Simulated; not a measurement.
Program: an electronic-structure code. Geometries: PBE0-D4/def2-TZVP. ΔE: electronic, gas phase. CCSD(T)/CBS adds triple-zeta CCSD(T) − MP2 to the extrapolated MP2 energy (def2 sets, frozen cores). DFT in def2-TZVPP. No spin–orbit coupling; open shells (•) take unrestricted orbitals. For Ge outer-core shells are correlated without core-valence functions, which leaves a few kJ/mol of doubt a bond. Scalar relativity is left out up to krypton. One conformer a species, not always the lowest.

`C[O][Ge]([SH])([Cl])[Cl]` → `[SH][Ge]([Cl])[Cl]`• + `C[O]`•  (homolysis of the Ge–O bond)

Q: What is ΔE at CCSD(T)/CBS? (An estimate is asked.)

A: Computed: +399.7 kJ/mol.

Q: What do these levels give: r2SCAN-D4, BHLYP-D4, LC-ωPBE, SCS-MP2/def2-TZVPP, MP2/def2-QZVPP, SCS-MP2/def2-QZVPP? (Estimate.)

A: Computed: r2SCAN-D4 348.3, BHLYP-D4 348.5, LC-ωPBE 370.2, SCS-MP2/def2-TZVPP 417.4, MP2/def2-QZVPP 437.0, SCS-MP2/def2-QZVPP 423.0 kJ/mol.

Largest T1 diagnostic among the species: 0.019.

From PBE to PBE0 (25 % exact exchange), in def2-TZVPP and without D4, ΔE moves by +11.3 kJ/mol. In def2-TZVPP, CCSD(T) changes the Hartree–Fock value by +133.5 kJ/mol (the triples alone add +10.6 kJ/mol) and MP2 changes it by +174.8 kJ/mol; breaking electron pairs costs correlation energy, which Hartree–Fock lacks.

Wall-clock times of runs on species here (5 to 10 atoms): PBE0-D4/def2-TZVPP single point (3 runs), 3.7 to 15 s each on 2 to 4 threads; PBE0-D4/def2-TZVP relaxation (3 runs), 35 to 45 s each on 2 to 4 threads, plus one NVIDIA H100 GPU for one of the runs. The processor was Arm Neoverse V1 (where recorded). Some hosts and some GPUs were shared with other jobs. The program was a development build.
